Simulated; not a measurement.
Relaxation of CH6F2Si2 (intended: SMILES C[SiH2][SiH](F)F; torsions set: C1-Si2-Si3-F4 = 60 deg, H6-C1-Si2-Si3 = 180 deg). Method: PBE0/def2-TZVP, restricted as run.

Input:
```yaml
crystal:
  periodic: [false, false, false]
  atoms:
    - { symbol: C, position_ang: [-1.5193, 0.0331, 0.7398] }
    - { symbol: Si, position_ang: [-0.304, -0.6068, -0.5237] }
    - { symbol: Si, position_ang: [1.6338, 0.4796, -0.3] }
    - { symbol: F, position_ang: [2.2431, 0.2236, 1.2511] }
    - { symbol: F, position_ang: [2.7343, -0.0988, -1.439] }
    - { symbol: H, position_ang: [-2.483, -0.5052, 0.6307] }
    - { symbol: H, position_ang: [-1.6813, 1.1188, 0.5796] }
    - { symbol: H, position_ang: [-1.1149, -0.1344, 1.7591] }
    - { symbol: H, position_ang: [-0.8382, -0.3829, -1.875] }
    - { symbol: H, position_ang: [-0.0868, -2.0452, -0.3105] }
    - { symbol: H, position_ang: [1.4163, 1.9182, -0.5121] }
basis:
  gaussian: { orbitals: def2-TZVP }
hamiltonian:
  xc: pbe0
magnetization:
  spin_polarized: false
relax:
  f_tol: 0.004
  max_steps: 150
  escape_saddle: false
```

Output:

```
[...]
mean field -22317.34464103 eV, -820.1472883183 hartree, gradient 2.8e-5 eV, S^2 0.000000; 0 other end points of the search recorded, 0 dependent functions left out
the calculation of the forces begins
reference -22317.34467364 eV, -820.1472895167 hartree; 29, 29 occupied and 174, 174 virtual orbitals, 1292 factors
relax step   1: F+E_penalty+E_count = -22317.34464103 eV  Δ(F+E_penalty+E_count) = +0.000e0 eV  max|allowed force component| = 2.829e0 eV/Å  Δτ_max = 0.0000 Å  (27 SCF iters, accepted)
these checks for a lower state are left out or cut short: starts, cluster_reference, orbital_swaps, neighbouring_geometries, increment
integrals: 0.13 GiB planned
1292 factors; their error is unknown
mean field: 1.05 GiB planned
mean field -22317.63446053 eV, -820.1579389886 hartree, gradient 1.7e-5 eV, S^2 0.000000; 0 other end points of the search recorded, 0 dependent functions left out
the calculation of the forces begins
reference -22317.63449319 eV, -820.1579401888 hartree; 29, 29 occupied and 174, 174 virtual orbitals, 1292 factors
relax step   2: F+E_penalty+E_count = -22317.63446053 eV  Δ(F+E_penalty+E_count) = -2.898e-1 eV  max|allowed force component| = 2.166e0 eV/Å  Δτ_max = 0.1951 Å  (30 SCF iters, accepted)
these checks for a lower state are left out or cut short: starts, cluster_reference, orbital_swaps, neighbouring_geometries, increment
integrals: 0.13 GiB planned
1292 factors; their error is unknown
mean field: 1.05 GiB planned
mean field -22317.73334782 eV, -820.1615730294 hartree, gradient 1.1e-5 eV, S^2 0.000000; 0 other end points of the search recorded, 0 dependent functions left out
the calculation of the forces begins
reference -22317.73338051 eV, -820.1615742307 hartree; 29, 29 occupied and 174, 174 virtual orbitals, 1292 factors
relax step   3: F+E_penalty+E_count = -22317.73334782 eV  Δ(F+E_penalty+E_count) = -9.889e-2 eV  max|allowed force component| = 7.085e-1 eV/Å  Δτ_max = 0.0808 Å  (30 SCF iters, accepted)
these checks for a lower state are left out or cut short: starts, cluster_reference, orbital_swaps, neighbouring_geometries, increment
integrals: 0.13 GiB planned
1292 factors; their error is unknown
mean field: 1.06 GiB planned
mean field evaluation 32: about -22317.6396 eV, gradient 3.3e0 eV
mean field -22317.74744984 eV, -820.1620912692 hartree, gradient 2.6e-5 eV, S^2 0.000000; 0 other end points of the search recorded, 0 dependent functions left out
the calculation of the forces begins
reference -22317.74748240 eV, -820.1620924658 hartree; 29, 29 occupied and 174, 174 virtual orbitals, 1292 factors
relax step   4: F+E_penalty+E_count = -22317.74744984 eV  Δ(F+E_penalty+E_count) = -1.410e-2 eV  max|allowed force component| = 1.310e-1 eV/Å  Δτ_max = 0.0440 Å  (30 SCF iters, accepted)
these checks for a lower state are left out or cut short: starts, cluster_reference, orbital_swaps, neighbouring_geometries, increment
integrals: 0.13 GiB planned
1292 factors; their error is unknown
mean field: 1.05 GiB planned
mean field -22317.74884268 eV, -820.1621424551 hartree, gradient 2.5e-5 eV, S^2 0.000000; 0 other end points of the search recorded, 0 dependent functions left out
the calculation of the forces begins
reference -22317.74887525 eV, -820.1621436520 hartree; 29, 29 occupied and 174, 174 virtual orbitals, 1292 factors
relax step   5: F+E_penalty+E_count = -22317.74884268 eV  Δ(F+E_penalty+E_count) = -1.393e-3 eV  max|allowed force component| = 3.697e-2 eV/Å  Δτ_max = 0.0196 Å  (30 SCF iters, accepted)
these checks for a lower state are left out or cut short: starts, cluster_reference, orbital_swaps, neighbouring_geometries, increment
integrals: 0.13 GiB planned
1292 factors; their error is unknown
mean field: 1.06 GiB planned
mean field -22317.74928390 eV, -820.1621586695 hartree, gradient 2.5e-5 eV, S^2 0.000000; 0 other end points of the search recorded, 0 dependent functions left out
the calculation of the forces begins
reference -22317.74931646 eV, -820.1621598660 hartree; 29, 29 occupied and 174, 174 virtual orbitals, 1292 factors
relax step   6: F+E_penalty+E_count = -22317.74928390 eV  Δ(F+E_penalty+E_count) = -4.412e-4 eV  max|allowed force component| = 5.554e-3 eV/Å  Δτ_max = 0.0154 Å  (30 SCF iters, accepted)
these checks for a lower state are left out or cut short: starts, cluster_reference, orbital_swaps, neighbouring_geometries, increment
integrals: 0.13 GiB planned
1292 factors; their error is unknown
mean field: 1.06 GiB planned
mean field -22317.74933334 eV, -820.1621604865 hartree, gradient 2.5e-5 eV, S^2 0.000000; 0 other end points of the search recorded, 0 dependent functions left out
the calculation of the forces begins
reference -22317.74936589 eV, -820.1621616825 hartree; 29, 29 occupied and 174, 174 virtual orbitals, 1292 factors
relax step   7: F+E_penalty+E_count = -22317.74933334 eV  Δ(F+E_penalty+E_count) = -4.944e-5 eV  max|allowed force component| = 2.680e-3 eV/Å  Δτ_max = 0.0102 Å  (30 SCF iters, accepted)
these checks for a lower state are left out or cut short: starts, cluster_reference, orbital_swaps, neighbouring_geometries, increment
integrals: 0.13 GiB planned
1292 factors; their error is unknown
mean field: 1.06 GiB planned
mean field evaluation 64: about -22317.7494 eV, gradient 1.5e-3 eV
mean field -22317.74937415 eV, -820.1621619862 hartree, gradient 2.5e-5 eV, S^2 0.000000; 0 other end points of the search recorded, 0 dependent functions left out
the calculation of the forces begins
reference -22317.74940667 eV, -820.1621631814 hartree; 29, 29 occupied and 174, 174 virtual orbitals, 1292 factors
relax step   8: F+E_penalty+E_count = -22317.74937415 eV  Δ(F+E_penalty+E_count) = -4.081e-5 eV  max|allowed force component| = 5.137e-3 eV/Å  Δτ_max = 0.0198 Å  (30 SCF iters, accepted)
these checks for a lower state are left out or cut short: starts, cluster_reference, orbital_swaps, neighbouring_geometries, increment
integrals: 0.13 GiB planned
1292 factors; their error is unknown
mean field: 1.06 GiB planned
mean field -22317.74938183 eV, -820.1621622683 hartree, gradient 2.5e-5 eV, S^2 0.000000; 0 other end points of the search recorded, 0 dependent functions left out
the calculation of the forces begins
reference -22317.74941434 eV, -820.1621634632 hartree; 29, 29 occupied and 174, 174 virtual orbitals, 1292 factors
relax step   9: F+E_penalty+E_count = -22317.74938183 eV  Δ(F+E_penalty+E_count) = -7.675e-6 eV  max|allowed force component| = 3.540e-3 eV/Å  Δτ_max = 0.0068 Å  (31 SCF iters, accepted)
these checks for a lower state are left out or cut short: starts, cluster_reference, orbital_swaps, neighbouring_geometries, increment
integrals: 0.13 GiB planned
1292 factors; their error is unknown
mean field: 1.06 GiB planned
mean field -22317.74938406 eV, -820.1621623504 hartree, gradient 2.5e-5 eV, S^2 0.000000; 0 other end points of the search recorded, 0 dependent functions left out
the calculation of the forces begins
reference -22317.74941657 eV, -820.1621635452 hartree; 29, 29 occupied and 174, 174 virtual orbitals, 1292 factors
relax step  10: F+E_penalty+E_count = -22317.74938406 eV  Δ(F+E_penalty+E_count) = -2.235e-6 eV  max|allowed force component| = 3.815e-3 eV/Å  Δτ_max = 0.0058 Å  (31 SCF iters, accepted)
integrals: 0.13 GiB planned
1292 factors; their error is unknown
mean field: 1.06 GiB planned
mean field evaluation 96: about -22317.7494 eV, gradient 7.7e-5 eV
mean field -22317.74938406 eV, -820.1621623504 hartree, gradient 3.0e-5 eV, S^2 0.000000; 1 other end points of the search recorded, 0 dependent functions left out
the calculation of the forces begins
reference -22317.74941657 eV, -820.1621635452 hartree; 29, 29 occupied and 174, 174 virtual orbitals, 1292 factors
Total energy: -22317.74941657 eV, -820.1621635452 hartree
Atom 0 at    -1.580767     0.001218     0.765325 Å, force     0.000882     0.000722     0.000221 eV/Å
Atom 1 at    -0.354243    -0.612626    -0.514091 Å, force    -0.003815    -0.001312     0.001066 eV/Å
Atom 2 at     1.695604     0.511449    -0.325227 Å, force     0.000581     0.001345    -0.001206 eV/Å
Atom 3 at     2.281668     0.312312     1.146950 Å, force    -0.000407    -0.000352     0.000033 eV/Å
Atom 4 at     2.761225    -0.112760    -1.334463 Å, force     0.000917    -0.000407    -0.000351 eV/Å
Atom 5 at    -2.529442    -0.531239     0.668499 Å, force     0.000855     0.000089    -0.000472 eV/Å
Atom 6 at    -1.777494     1.068331     0.641862 Å, force    -0.000034    -0.000234    -0.000148 eV/Å
Atom 7 at    -1.200128    -0.161039     1.775819 Å, force    -0.000410    -0.000367     0.000204 eV/Å
Atom 8 at    -0.866337    -0.378767    -1.893496 Å, force     0.000935     0.001093    -0.000567 eV/Å
Atom 9 at    -0.098877    -2.070542    -0.354291 Å, force     0.001081     0.000091     0.000740 eV/Å
Atom 10 at     1.668793     1.973664    -0.576886 Å, force    -0.000584    -0.000668     0.000479 eV/Å
Dipole moment:    -0.497949     0.109439     0.045563 e Å
```

Vibrations at the relaxed geometry, end of the output:

```
Atom 3 at     2.281668     0.312312     1.146950 Å, force    -0.000443    -0.000365     0.000045 eV/Å
Atom 4 at     2.761225    -0.112760    -1.334463 Å, force     0.000900    -0.000386    -0.000317 eV/Å
Atom 5 at    -2.529442    -0.531239     0.668499 Å, force     0.000852     0.000081    -0.000471 eV/Å
Atom 6 at    -1.777494     1.068331     0.641862 Å, force     0.000003    -0.000240    -0.000130 eV/Å
Atom 7 at    -1.200128    -0.161039     1.775819 Å, force    -0.000392    -0.000359     0.000188 eV/Å
Atom 8 at    -0.866337    -0.378767    -1.893496 Å, force     0.000921     0.001098    -0.000558 eV/Å
Atom 9 at    -0.098877    -2.070542    -0.354291 Å, force     0.001089     0.000084     0.000748 eV/Å
Atom 10 at     1.668793     1.973664    -0.576886 Å, force    -0.000582    -0.000662     0.000475 eV/Å
Dipole moment:    -0.497947     0.109438     0.045563 e Å
Vibrations: 38.06 94.31 145.69 201.05 210.20 315.34 408.83 464.08 611.54 667.29 710.58 818.96 825.64 842.62 886.70 912.70 925.50 941.22 1278.94 1452.04 1452.57 2207.73 2216.84 2233.07 3055.85 3141.21 3144.09 cm⁻¹, zero-point energy 1.872327 eV
```

Outcome: the intended bonds are there; minimum. Another start of this set ends 0.26 kcal/mol lower at this level (same bonds; that end against this one: another conformation, C–Si–Si–F torsions 58° against 58/175°; Cs). Bonds are judged by distance (1.2 times the sum of covalent radii, 1.32 for bridging hydrogen, 1.5 where pieces are held stiffly; atoms across a flat four-ring of two O, N, S or halogen bridges, and doubly bridged s-block atoms, are not joined).
